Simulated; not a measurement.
Reactions of C2H5BF2 (`CC(F)BF`).

Calculated with an electronic-structure code (gas phase, PBE0-D4/def2-TZVP geometries, no zero-point term in ΔE). CCSD(T)/CBS is the MP2 limit (def2-TZVPP, def2-QZVPP) plus CCSD(T) − MP2 in def2-TZVPP, frozen cores. This one scheme is used for every species. Functionals use def2-TZVPP. Triplets are unrestricted, without spin–orbit coupling. Elements past krypton have def2 core potentials. For Ge, Hf, Se outer-core shells are correlated without core-valence functions, which leaves a few kJ/mol of doubt a bond. Scalar relativity is left out up to krypton. One conformer a species, not always the lowest. Close contacts that the SMILES don't draw, and that count in the energies: Al···F 2.07 Å in `CC(F)[BH][AlH2]`.

```csv
reaction,CCSD(T)/CBS(def2) (kJ/mol)
`CC(F)BF` + BH₃ → `BC(C)F` + `BF`,-3
`CC(F)BF` → `FBCF` + `[CH2]` (triplet),448
`CC(F)BF` + `C[Se][BH][AlH2]` → `CC(F)[BH][AlH2]` + `C[Se]BF`,10
`CC(F)BF` + `C#C[SeH]` → `C#C[Se]BF` + `CCF`,?
`CC(F)BF` + CH₃OH → `COBF` + `CCF`,?
`CC(F)BF` + H₂ → `FBCF` + CH₄,-56
`CC(F)BF` + `[CH3][Hf]([Cl])([Cl])[Cl]` → `CBC(C)F` + `[F][Hf]([Cl])([Cl])[Cl]`,-77
`CC(F)BF` + `FBS` → `FBBF` + `CC(F)S`,155
`CC(F)BF` + H₂ → `BC(C)F` + H–F,124
`CC(F)BF` + `[OH][GeH3]` → `FB[O][GeH3]` + `CCF`,?
```

Task: Fill in the missing values. (Estimate.)

Result: the program gave: `CC(F)BF` + `C#C[SeH]` → `C#C[Se]BF` + `CCF`: -79.0 kJ/mol; `CC(F)BF` + CH₃OH → `COBF` + `CCF`: -160.6 kJ/mol; `CC(F)BF` + `[OH][GeH3]` → `FB[O][GeH3]` + `CCF`: -163.9 kJ/mol.

Largest T1 diagnostic: 0.014, for `FBBF`.

Wall times of runs on species here (2 to 13 atoms): PBE0-D4/def2-TZVPP single point (25 runs), 0.05 to 7 s each; PBE0-D4/def2-TZVP relaxation (25 runs), 0.15 to 48 s each; MP2/def2-QZVPP single point (16 runs), 7 to 46 s each; PBE0-D4/def2-TZVP vibrational analysis (22 runs), 0.15 s to 4.3 min each. They ran on 2 to 4 threads of various AMD EPYC, Arm Neoverse and Intel Xeon processors (where recorded). Some hosts were shared with other jobs. The program was a development build.
